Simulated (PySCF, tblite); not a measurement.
Isomers of C8H11 (doublet state). Computed values, GFN2-xTB/tblite, gas phase, harmonic and unscaled. The method is semi-empirical: single wavenumbers can be off by several per cent or more. One conformer each. Open shells enter through the occupations alone, without spin polarisation, and single modes of such species can be off by tens of per cent.

Electronic energies: B3LYP/pcH-1 single points on the GFN2-xTB geometries (PySCF, gas phase).

```tsv
SMILES	electronic energy, lowest = 0 (kJ/mol)
C1C[C@@H]2[C]1[C@@H]2C1CC1	177.6
C=C[C@@]12[CH]CC[C@@H]1C2	0.0
C/C=[C]\C#CCCC	37.7
CC1=[C]C=CC1(C)C	12.9
C=C=C(C)C/[C]=C\C	102.8
[H]/[C]=C(\C=C)C(=C)CC	84.3
```

Problem. How do GFN2-xTB zero-point energies change the relative energies?

Solution. 
```csv
SMILES,ZPE (kJ/mol),of it from modes above 1550 cm⁻¹,electronic (kJ/mol),"with ZPE, lowest = 0 (kJ/mol)",lowest mode (cm⁻¹),rings
C=C[C@@]12[CH]CC[C@@H]1C2,423.1,210.3,0.0,0.0,91,2
CC1=[C]C=CC1(C)C,423.4,219.5,12.9,13.3,93,1
C/C=[C]\C#CCCC,414.9,220.9,37.7,29.5,21,0
[H]/[C]=C(\C=C)C(=C)CC,413.8,231.7,84.3,75.1,34,0
C=C=C(C)C/[C]=C\C,411.6,221.1,102.8,91.3,49,0
C1C[C@@H]2[C]1[C@@H]2C1CC1,429.9,200.5,177.6,184.4,37,3
```

The zero-point energies span 18.3 kJ/mol, from `C=C=C(C)C/[C]=C\C` to `C1C[C@@H]2[C]1[C@@H]2C1CC1`. The order is unchanged.

Problem. And how do the electronic energies of GFN2-xTB itself compare?

Solution. `C=C[C@@]12[CH]CC[C@@H]1C2` 0.0; `CC1=[C]C=CC1(C)C` 52.4; `C/C=[C]\C#CCCC` 106.0; `[H]/[C]=C(\C=C)C(=C)CC` 186.4; `C=C=C(C)C/[C]=C\C` 183.3; `C1C[C@@H]2[C]1[C@@H]2C1CC1` 126.9 kJ/mol, lowest = 0. Against the energies above, taken from the same isomer `C=C[C@@]12[CH]CC[C@@H]1C2`, the largest difference is 102.1 kJ/mol.

Problem. What do entropy and thermal enthalpy add at 298.15 K and 1 bar (rigid rotor, harmonic oscillator, one conformer each)?

Solution. 
| SMILES | point group | symmetry number | S (J/(mol K)) | H − H(0) (kJ/mol) | ZPE + H − H(0) − TS (kJ/mol) |
| --- | --- | --- | --- | --- | --- |
| C=C[C@@]12[CH]CC[C@@H]1C2 | C1 | 1 | 365.1 | 23.36 | 337.6 |
| CC1=[C]C=CC1(C)C | Cs | 1 | 380.0 | 25.72 | 335.9 |
| [H]/[C]=C(\C=C)C(=C)CC | C1 | 1 | 409.9 | 28.28 | 319.9 |
| C=C=C(C)C/[C]=C\C | C1 | 1 | 423.4 | 29.95 | 315.3 |
| C1C[C@@H]2[C]1[C@@H]2C1CC1 | C1 | 1 | 362.1 | 21.67 | 343.7 |

S holds R ln(2S + 1) for the spin.

Not tabulated: `C/C=[C]\C#CCCC` (lowest mode only 21 cm⁻¹).

Wall times with 19 atoms in the input: PySCF (6 runs), 41 to 94 s each. They ran on one thread of various AMD EPYC and Arm Neoverse processors. The hosts were shared with other jobs.
